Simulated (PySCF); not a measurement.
PySCF input file for CH2Cl, SMILES [CH2]Cl (connectivity only; charge and spin as stated), charge +1, multiplicity 1, M06-2X/def2-TZVPD. Geometry optimised at PBE-D3(BJ)/def2-TZVP. The multiplicity is an assumed one; other spin states were not compared. The isomer is the one that the SMILES or the coordinates give; other isomers of the formula were not compared.

```python
import numpy as np
from pyscf import gto, scf, dft, lo
from pyscf.data import radii
from pyscf.prop.polarizability import rks as pol

mol = gto.M(
    atom='''
    C     0.00000000    0.00000000   -1.04456178
    Cl    0.00000000    0.00000000    0.55446277
    H     0.00000000    0.96013835   -1.57924818
    H     0.00000000   -0.96013835   -1.57924818
    ''',
    basis='def2-TZVPD',
    charge=1,
    spin=0,
    symmetry=True,
    max_memory=1600,
    verbose=4,
)
mf = dft.RKS(mol, xc='m06-2x').density_fit(auxbasis='def2-universal-jkfit')
mf.grids.level = 4
mf.conv_tol = 1e-10
mf.max_cycle = 100
mf.kernel()
mf.analyze()

dm = mf.make_rdm1()
dma, dmb = (dm[0], dm[1]) if dm.ndim == 3 else (dm / 2, dm / 2)
S, Zs, sl = mol.intor('int1e_ovlp'), mol.atom_charges(), mol.aoslice_by_atom()[:, 2:]
def atom_sum(d, blocks=sl):
    return np.array([d[p0:p1].sum() for p0, p1 in blocks])
pop = {'Mulliken': (atom_sum(np.diag(dma @ S)), atom_sum(np.diag(dmb @ S)))}
for name, c in (('lowdin', lo.orth_ao(mol, 'lowdin', pre_orth_ao=None)), ('meta_lowdin', lo.orth_ao(mol, 'meta_lowdin'))):
    c = S @ c
    pop[name] = (atom_sum(np.diag(c.T @ dma @ c)), atom_sum(np.diag(c.T @ dmb @ c)))
orbo = mf.mo_coeff[:, mf.mo_occ > 0]
c = S @ lo.vec_lowdin(lo.iao.iao(mol, orbo), S)
ref = lo.iao.reference_mol(mol).aoslice_by_atom()[:, 2:]
pop['IAO'] = (atom_sum(np.diag(c.T @ dma @ c), ref), atom_sum(np.diag(c.T @ dmb @ c), ref))
for name, (a, b) in pop.items():
    print(name, 'charges', (Zs - a - b).round(4), 'spin', (a - b).round(4))
PS, RS = (dma + dmb) @ S, (dma - dmb) @ S
mayer = np.array([[(PS[a:b, c:d] * PS[c:d, a:b].T + RS[a:b, c:d] * RS[c:d, a:b].T).sum() for c, d in sl] for a, b in sl])
c = S @ lo.orth_ao(mol, 'lowdin', pre_orth_ao=None)
wa, wb = c.T @ dma @ c, c.T @ dmb @ c
wiberg = np.array([[2 * (wa[a:b, e:f]**2 + wb[a:b, e:f]**2).sum() for e, f in sl] for a, b in sl])
for i in range(mol.natm):
    for j in range(i):
        if max(mayer[i, j], wiberg[i, j]) > 0.1:
            print(f'bond order {mol.atom_symbol(j)}{j + 1}-{mol.atom_symbol(i)}{i + 1}: Mayer {mayer[i, j]:.3f}, Wiberg (Lowdin) {wiberg[i, j]:.3f}')
# multipoles about the centre of nuclear charge
Zn = np.array([gto.charge(mol.atom_pure_symbol(i)) for i in range(mol.natm)])
O = Zn @ mol.atom_coords() / Zn.sum()
R = mol.atom_coords() - O
with mol.with_common_orig(O):
    r, rr = mol.intor('int1e_r'), mol.intor('int1e_rr').reshape(3, 3, mol.nao, mol.nao)
dip = (Zs @ R - np.einsum('xij,ij->x', r, dma + dmb)) * 2.541746473
q2 = np.einsum('a,ax,ay->xy', Zs, R, R) - np.einsum('xyij,ij->xy', rr, dma + dmb)
quad = (1.5 * q2 - 0.5 * np.trace(q2) * np.eye(3)) * 1.3450342
print('dipole / D', dip.round(4), 'traceless quadrupole (Buckingham) / D A', quad.round(4))
# charges fitted to the electrostatic potential on shells of 1.4 to 2.0 van der Waals radii
rv = radii.VDW[Zn]
leb = dft.LebedevGrid.MakeAngularGrid(50)[:, :3]
pts = np.vstack([p for s in (1.4, 1.6, 1.8, 2.0) for i in range(mol.natm) for p in [mol.atom_coord(i) + s * rv[i] * leb]
                 for p in [p[(np.linalg.norm(p[:, None] - mol.atom_coords(), axis=2) >= s * rv - 1e-6).all(1)]]])
A = 1 / np.linalg.norm(pts[:, None] - mol.atom_coords(), axis=2)
V = A @ Zs - np.hstack([np.einsum('gij,ij->g', mol.intor('int1e_grids', grids=p), dma + dmb) for p in np.array_split(pts, 40)])
n = mol.natm
esp = np.linalg.solve(np.block([[A.T @ A, np.ones((n, 1))], [np.ones((1, n)), np.zeros((1, 1))]]), np.r_[A.T @ V, mol.charge])[:n]
print('ESP charges', esp.round(4))
p = pol.Polarizability(mf)
p.max_cycle_cphf = 60
try:
    alpha = p.polarizability()
except RuntimeError as err:
    print('polarisability failed:', err)
```

Log of the run:

```
PySCF version 2.14.0

[INPUT] verbose = 4
[INPUT] num. atoms = 4
[INPUT] num. electrons = 24
[INPUT] charge = 1
[INPUT] spin (= nelec alpha-beta = 2S) = 0
[INPUT] symmetry True subgroup None
[INPUT] Mole.unit = angstrom
[INPUT] Symbol           X                Y                Z      unit          X                Y                Z       unit  Magmom
[INPUT]  1 C      0.000000000000   0.000000000000  -1.044561780000 AA    0.000000000000   0.000000000000  -1.973935684388 Bohr   0.0
[INPUT]  2 Cl     0.000000000000   0.000000000000   0.554462770000 AA    0.000000000000   0.000000000000   1.047782781568 Bohr   0.0
[INPUT]  3 H      0.000000000000   0.960138350000  -1.579248180000 AA    0.000000000000   1.814398523192  -2.984346542918 Bohr   0.0
[INPUT]  4 H      0.000000000000  -0.960138350000  -1.579248180000 AA    0.000000000000  -1.814398523192  -2.984346542918 Bohr   0.0

nuclear repulsion = 47.4990148449476
point group symmetry = C2v
symmetry origin: [0.00000000e+00 0.00000000e+00 3.77945216e-09]
symmetry axis x: [1. 0. 0.]
symmetry axis y: [0. 1. 0.]
symmetry axis z: [0. 0. 1.]
num. orbitals of irrep A1 = 44
num. orbitals of irrep A2 = 10
num. orbitals of irrep B1 = 21
num. orbitals of irrep B2 = 26
number of shells = 39
number of NR pGTOs = 146
number of NR cGTOs = 101
basis = def2-TZVPD
ecp = {}


[settings echo left out]
init E= -499.630040246597
HOMO (B2) = -0.353521886931171  LUMO (B1) = -0.149308584002718  gap/eV = 5.55693
cycle= 1 E= -499.042145795972  delta_E= 0.588  |g|= 0.455  |ddm|= 1.32
HOMO (B2) = -0.687123676212625  LUMO (B1) = -0.471623106070137  gap/eV = 5.86407
cycle= 2 E= -499.017294175282  delta_E= 0.0249  |g|= 0.624  |ddm|= 0.785
HOMO (B2) = -0.690547430063617  LUMO (B1) = -0.394174013783308  gap/eV = 8.06473
cycle= 3 E= -499.1096264995  delta_E= -0.0923  |g|= 0.0723  |ddm|= 0.384
HOMO (B2) = -0.666478102226938  LUMO (B1) = -0.374335790008404  gap/eV = 7.94960
cycle= 4 E= -499.110526123482  delta_E= -0.0009  |g|= 0.022  |ddm|= 0.104
HOMO (B2) = -0.66812070902729  LUMO (B1) = -0.37148587275068  gap/eV = 8.07185
cycle= 5 E= -499.110626357993  delta_E= -0.0001  |g|= 0.0016  |ddm|= 0.018
HOMO (B2) = -0.668347938591697  LUMO (B1) = -0.371679570898758  gap/eV = 8.07276
cycle= 6 E= -499.110627435065  delta_E= -1.08e-06  |g|= 0.000518  |ddm|= 0.00209
HOMO (B2) = -0.668379565716384  LUMO (B1) = -0.371665168382215  gap/eV = 8.07401
cycle= 7 E= -499.110627526756  delta_E= -9.17e-08  |g|= 0.000164  |ddm|= 0.0006
HOMO (B2) = -0.668387789708625  LUMO (B1) = -0.371660093024714  gap/eV = 8.07437
cycle= 8 E= -499.110627536738  delta_E= -9.98e-09  |g|= 4.9e-05  |ddm|= 0.000209
HOMO (B2) = -0.6683952029826  LUMO (B1) = -0.371660890061939  gap/eV = 8.07455
cycle= 9 E= -499.110627537707  delta_E= -9.69e-10  |g|= 6.83e-06  |ddm|= 6.93e-05
HOMO (B2) = -0.668394763716986  LUMO (B1) = -0.371660492999634  gap/eV = 8.07455
cycle= 10 E= -499.110627537742  delta_E= -3.52e-11  |g|= 1.15e-06  |ddm|= 1.6e-05
HOMO (B2) = -0.668394874096867  LUMO (B1) = -0.371660295521666  gap/eV = 8.07456
Extra cycle  E= -499.110627537742  delta_E=    0  |g|= 1.19e-06  |ddm|= 1.87e-06
converged SCF energy = -499.110627537742
**** SCF Summaries ****
Total Energy =                        -499.110627537741948
Nuclear Repulsion Energy =              47.499014844947610
One-electron Energy =                 -773.847656244703330
Two-electron Energy =                  227.238013862013730
Two-electron Coulomb Energy =          261.277106205033931
DFT Exchange-Correlation Energy =      -34.039092343020194
HOMO-LUMO gap [eV] =                     8.074559163091813
Wave-function symmetry = A1
occupancy for each irrep:     A1   A2   B1   B2
                               7    0    2    3
**** MO energy ****
MO #1 (A1 #1), energy= -102.988443622944 occ= 2
MO #2 (A1 #2), energy= -10.9694614674036 occ= 2
MO #3 (A1 #3), energy= -10.148732526815 occ= 2
MO #4 (A1 #4), energy= -7.86954980901958 occ= 2
MO #5 (B1 #1), energy= -7.86792493470811 occ= 2
MO #6 (B2 #1), energy= -7.86338648217345 occ= 2
MO #7 (A1 #5), energy= -1.31432364858999 occ= 2
MO #8 (A1 #6), energy= -1.03675959858595 occ= 2
MO #9 (B2 #2), energy= -0.855227857807657 occ= 2
MO #10 (A1 #7), energy= -0.823695604687103 occ= 2
MO #11 (B1 #2), energy= -0.738612128482705 occ= 2
MO #12 (B2 #3), energy= -0.668394874096867 occ= 2
MO #13 (B1 #3), energy= -0.371660295521666 occ= 0
MO #14 (A1 #8), energy= -0.180473178479808 occ= 0
MO #15 (A1 #9), energy= -0.148838029471399 occ= 0
MO #16 (B2 #4), energy= -0.124801431246125 occ= 0
MO #17 (B1 #4), energy= -0.108173176223007 occ= 0
MO #18 (A1 #10), energy= -0.0948860633609101 occ= 0
MO #19 (A1 #11), energy= -0.0879557976533189 occ= 0
MO #20 (A1 #12), energy= -0.0710908422213025 occ= 0
MO #21 (B2 #5), energy= -0.0593282649247584 occ= 0
MO #22 (A2 #1), energy= -0.0545214932188429 occ= 0
MO #23 (B2 #6), energy= -0.0109204834641972 occ= 0
MO #24 (B1 #5), energy= -0.00106186263391805 occ= 0
MO #25 (A1 #13), energy= 0.0219343951345969 occ= 0
MO #26 (B1 #6), energy= 0.0492391883883716 occ= 0
MO #27 (A1 #14), energy= 0.0540363877142345 occ= 0
MO #28 (A2 #2), energy= 0.054920325804814 occ= 0
MO #29 (A1 #15), energy= 0.0705715885729012 occ= 0
MO #30 (B2 #7), energy= 0.0729721310938132 occ= 0
MO #31 (B1 #7), energy= 0.113033285026527 occ= 0
MO #32 (A1 #16), energy= 0.116882785270787 occ= 0
MO #33 (A1 #17), energy= 0.137194309714909 occ= 0
MO #34 (B2 #8), energy= 0.142611850693061 occ= 0
MO #35 (B2 #9), energy= 0.165936839505786 occ= 0
MO #36 (B1 #8), energy= 0.1897445728329 occ= 0
MO #37 (A2 #3), energy= 0.209529841932079 occ= 0
MO #38 (A1 #18), energy= 0.21227248070541 occ= 0
MO #39 (A1 #19), energy= 0.223366068313967 occ= 0
MO #40 (B2 #10), energy= 0.262105642293307 occ= 0
MO #41 (A1 #20), energy= 0.344568048667121 occ= 0
MO #42 (B1 #9), energy= 0.351096400713663 occ= 0
MO #43 (A2 #4), energy= 0.356534396789324 occ= 0
MO #44 (A1 #21), energy= 0.379975874717822 occ= 0
MO #45 (B2 #11), energy= 0.38278859918063 occ= 0
MO #46 (B1 #10), energy= 0.43227741431048 occ= 0
MO #47 (A1 #22), energy= 0.4738338614007 occ= 0
MO #48 (A1 #23), energy= 0.489988255117985 occ= 0
MO #49 (B2 #12), energy= 0.504724312030694 occ= 0
MO #50 (A1 #24), energy= 0.574902035697331 occ= 0
MO #51 (A2 #5), energy= 0.588102200924429 occ= 0
MO #52 (B2 #13), energy= 0.594447170633121 occ= 0
MO #53 (B1 #11), energy= 0.729029957201902 occ= 0
MO #54 (A1 #25), energy= 0.758259581017523 occ= 0
MO #55 (B2 #14), energy= 0.805187552060115 occ= 0
MO #56 (A1 #26), energy= 0.86526900084856 occ= 0
MO #57 (A1 #27), energy= 1.05270971480481 occ= 0
MO #58 (B1 #12), energy= 1.24668944577667 occ= 0
MO #59 (A1 #28), energy= 1.41660012880292 occ= 0
MO #60 (B2 #15), energy= 1.49544941997609 occ= 0
MO #61 (A2 #6), energy= 1.53307749981454 occ= 0
MO #62 (B2 #16), energy= 1.57144221064596 occ= 0
MO #63 (B1 #13), energy= 1.60337319508551 occ= 0
MO #64 (A1 #29), energy= 1.62609499515381 occ= 0
MO #65 (B1 #14), energy= 1.64025545800016 occ= 0
MO #66 (A1 #30), energy= 1.66416900385623 occ= 0
MO #67 (B2 #17), energy= 1.67588916140402 occ= 0
MO #68 (A2 #7), energy= 1.6827660044778 occ= 0
MO #69 (A1 #31), energy= 1.71171764417112 occ= 0
MO #70 (A1 #32), energy= 1.79482342955114 occ= 0
MO #71 (B1 #15), energy= 1.80556134133097 occ= 0
MO #72 (B2 #18), energy= 1.8090583803377 occ= 0
MO #73 (A1 #33), energy= 1.91017696539788 occ= 0
MO #74 (B1 #16), energy= 1.97706714407719 occ= 0
MO #75 (A2 #8), energy= 2.00791784011578 occ= 0
MO #76 (B2 #19), energy= 2.07615629243702 occ= 0
MO #77 (B1 #17), energy= 2.14931354691408 occ= 0
MO #78 (A1 #34), energy= 2.1658534565748 occ= 0
MO #79 (B2 #20), energy= 2.21594542886866 occ= 0
MO #80 (A1 #35), energy= 2.3115537475771 occ= 0
MO #81 (B2 #21), energy= 2.34499910120944 occ= 0
MO #82 (A1 #36), energy= 2.45305007301462 occ= 0
MO #83 (A1 #37), energy= 2.5669145973415 occ= 0
MO #84 (B2 #22), energy= 2.66660265826782 occ= 0
MO #85 (A2 #9), energy= 2.75917732387002 occ= 0
MO #86 (B1 #18), energy= 2.82015988389873 occ= 0
MO #87 (B1 #19), energy= 2.8350571662682 occ= 0
MO #88 (A2 #10), energy= 2.90328889381415 occ= 0
MO #89 (B2 #23), energy= 2.99294923201773 occ= 0
MO #90 (A1 #38), energy= 3.1376911264757 occ= 0
MO #91 (B1 #20), energy= 3.2877203594586 occ= 0
MO #92 (A1 #39), energy= 3.34783094357167 occ= 0
MO #93 (B2 #24), energy= 3.48338989453306 occ= 0
MO #94 (A1 #40), energy= 3.72251782127377 occ= 0
MO #95 (B2 #25), energy= 3.84981648768473 occ= 0
MO #96 (A1 #41), energy= 4.20570209068805 occ= 0
MO #97 (B1 #21), energy= 10.6279993416589 occ= 0
MO #98 (B2 #26), energy= 10.7517687461698 occ= 0
MO #99 (A1 #42), energy= 11.0563966027504 occ= 0
MO #100 (A1 #43), energy= 21.8171294948652 occ= 0
MO #101 (A1 #44), energy= 26.0756378440767 occ= 0
 ** Mulliken pop on meta-lowdin orthogonal AOs  **
 ** Mulliken pop  **
pop of  0 C 1s            1.99995
pop of  0 C 2s            1.15270
pop of  0 C 3s            0.00621
pop of  0 C 4s            0.00102
pop of  0 C 5s            0.00014
pop of  0 C 6s            0.00034
pop of  0 C 2px           0.47379
pop of  0 C 2py           1.25566
pop of  0 C 2pz           0.98829
pop of  0 C 3px           0.00088
pop of  0 C 3py           0.00550
pop of  0 C 3pz           0.00822
pop of  0 C 4px           0.00099
pop of  0 C 4py           0.00227
pop of  0 C 4pz           0.00039
pop of  0 C 3dxy          0.00000
pop of  0 C 3dyz          0.00227
pop of  0 C 3dz^2         0.00680
pop of  0 C 3dxz          0.00467
pop of  0 C 3dx2-y2       0.00254
pop of  0 C 4dxy          0.00000
pop of  0 C 4dyz          0.00095
pop of  0 C 4dz^2         0.00010
pop of  0 C 4dxz          0.00005
pop of  0 C 4dx2-y2       0.00012
pop of  0 C 5dxy          0.00000
pop of  0 C 5dyz          0.00114
pop of  0 C 5dz^2         0.00008
pop of  0 C 5dxz          0.00187
pop of  0 C 5dx2-y2       0.00032
pop of  0 C 4f-3          0.00049
pop of  0 C 4f-2          0.00000
pop of  0 C 4f-1          0.00067
pop of  0 C 4f+0          0.00208
pop of  0 C 4f+1          0.00069
pop of  0 C 4f+2          0.00079
pop of  0 C 4f+3          0.00002
pop of  1 Cl 1s           1.99999
pop of  1 Cl 2s           1.99974
pop of  1 Cl 3s           1.81358
pop of  1 Cl 4s           0.00368
pop of  1 Cl 5s           0.00081
pop of  1 Cl 6s           0.00056
pop of  1 Cl 2px          1.99997
pop of  1 Cl 2py          1.99998
pop of  1 Cl 2pz          1.99997
pop of  1 Cl 3px          1.49829
pop of  1 Cl 3py          1.95499
pop of  1 Cl 3pz          1.19716
pop of  1 Cl 4px          0.00592
pop of  1 Cl 4py          0.00788
pop of  1 Cl 4pz          0.01210
pop of  1 Cl 5px          0.00019
pop of  1 Cl 5py          0.00011
pop of  1 Cl 5pz          0.00127
pop of  1 Cl 6px          0.00003
pop of  1 Cl 6py          0.00006
pop of  1 Cl 6pz          0.00041
pop of  1 Cl 7px          0.00002
pop of  1 Cl 7py          0.00002
pop of  1 Cl 7pz          0.00021
pop of  1 Cl 3dxy         0.00000
pop of  1 Cl 3dyz         0.00309
pop of  1 Cl 3dz^2        0.01536
pop of  1 Cl 3dxz         0.01099
pop of  1 Cl 3dx2-y2      0.00003
pop of  1 Cl 4dxy         0.00000
pop of  1 Cl 4dyz         0.00156
pop of  1 Cl 4dz^2        0.00005
pop of  1 Cl 4dxz         0.00006
pop of  1 Cl 4dx2-y2      0.00001
pop of  1 Cl 5dxy         0.00000
pop of  1 Cl 5dyz         0.00027
pop of  1 Cl 5dz^2        0.00083
pop of  1 Cl 5dxz         0.00000
pop of  1 Cl 5dx2-y2      0.00001
pop of  1 Cl 4f-3         0.00003
pop of  1 Cl 4f-2         0.00000
pop of  1 Cl 4f-1         0.00031
pop of  1 Cl 4f+0         0.00096
pop of  1 Cl 4f+1         0.00046
pop of  1 Cl 4f+2         0.00002
pop of  1 Cl 4f+3         0.00002
pop of  2 H 1s            0.75328
pop of  2 H 2s            0.00907
pop of  2 H 3s            0.00472
pop of  2 H 2px           0.00015
pop of  2 H 2py           0.00156
pop of  2 H 2pz           0.00187
pop of  2 H 3px           0.00039
pop of  2 H 3py           0.00100
pop of  2 H 3pz           0.00146
pop of  3 H 1s            0.75328
pop of  3 H 2s            0.00907
pop of  3 H 3s            0.00472
pop of  3 H 2px           0.00015
pop of  3 H 2py           0.00156
pop of  3 H 2pz           0.00187
pop of  3 H 3px           0.00039
pop of  3 H 3py           0.00100
pop of  3 H 3pz           0.00146
 [note: PySCF takes these on meta-Lowdin orbitals]
 ** Mulliken atomic charges  **
charge of    0C =      0.07798
charge of    1Cl =      0.46900
charge of    2H =      0.22651
charge of    3H =      0.22651

WARN: System has nonzero charge 1; the dipole moment is origin-dependent.
Location of origin: [0. 0. 0.]

Dipole moment(X, Y, Z, Debye):  0.00000,  0.00000, -2.86206
Mulliken charges [0.1471 0.2267 0.3131 0.3131] spin [0. 0. 0. 0.]
lowdin charges [-0.1909  1.0058  0.0925  0.0925] spin [0. 0. 0. 0.]
meta_lowdin charges [0.078  0.469  0.2265 0.2265] spin [0. 0. 0. 0.]
IAO charges [-0.0143  0.4834  0.2655  0.2655] spin [0. 0. 0. 0.]
bond order C1-Cl2: Mayer 1.466, Wiberg (Lowdin) 2.827
bond order C1-H3: Mayer 0.880, Wiberg (Lowdin) 0.936
bond order Cl2-H3: Mayer -0.004, Wiberg (Lowdin) 0.219
bond order C1-H4: Mayer 0.880, Wiberg (Lowdin) 0.936
bond order Cl2-H4: Mayer -0.004, Wiberg (Lowdin) 0.219
bond order H3-H4: Mayer 0.003, Wiberg (Lowdin) 0.110
dipole / D [ 0.      0.     -2.8621] traceless quadrupole (Buckingham) / D A [[-4.4685  0.      0.    ]
 [ 0.     -2.7774 -0.    ]
 [ 0.     -0.      7.246 ]]
ESP charges [0.0083 0.4538 0.2689 0.2689]
Isotropic polarizability 21.5802687679
Polarizability anisotropy 13.3149089522
```

The calculation finished and met its thresholds.

Cost: very roughly 40 core-seconds.
